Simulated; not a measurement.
The einsteinium ion Es49+, configuration [Kr] 4d10 4f4. Method: scalar-relativistic Kohn-Sham, SCAN, spin-polarised, spherical densities, finite nucleus; open shells are filled with parallel spins first (spin-orbit coupling, left out, can overturn this in heavy ions); meta-GGA in the generalised Kohn-Sham scheme; Fermi nuclear charge, rms radius 5.85 fm (estimated from 0.836 A^(1/3) + 0.57 fm); computed with a radial shooting solver on a logarithmic mesh with Libxc functionals.

Unscreened Slater integrals over Kohn-Sham orbitals (eV). They are taken over the spin-up orbitals.

\begin{tabular}{lr}
integral & value \\ \hline
F0(4f,4f) & 90.774 \\
F2(4f,4f) & 48.799 \\
F4(4f,4f) & 32.038 \\
F6(4f,4f) & 23.506 \\
F0(4f,4d) & 85.998 \\
F2(4f,4d) & 42.791 \\
F4(4f,4d) & 27.770 \\
G1(4f,4d) & 42.973 \\
G3(4f,4d) & 29.972 \\
G5(4f,4d) & 22.123 \\
F0(4f,4p) & 86.250 \\
F2(4f,4p) & 43.487 \\
G2(4f,4p) & 34.030 \\
G4(4f,4p) & 25.132 \\
F0(4f,4s) & 89.544 \\
G3(4f,4s) & 32.003 \\
F0(4d,4d) & 83.421 \\
F2(4d,4d) & 42.459 \\
F4(4d,4d) & 28.908 \\
F0(4d,4p) & 83.543 \\
F2(4d,4p) & 42.726 \\
G1(4d,4p) & 53.272 \\
G3(4d,4p) & 34.083 \\
F0(4d,4s) & 86.230 \\
G2(4d,4s) & 42.896 \\
F0(4p,4p) & 83.903 \\
F2(4p,4p) & 43.592 \\
F0(4p,4s) & 86.553 \\
G1(4p,4s) & 57.520 \\
F0(4s,4s) & 89.618 \\
\end{tabular}

Derived for the open shells (J is the average intra-shell exchange parameter used in DFT+U). 4f: F4/F2 = 0.657, F6/F2 = 0.482, J = (286 F2 + 195 F4 + 250 F6)/6435 = 4.053 eV.

Run time: the run behind this took 0.27 s (wall time) on one thread (processor not recorded).
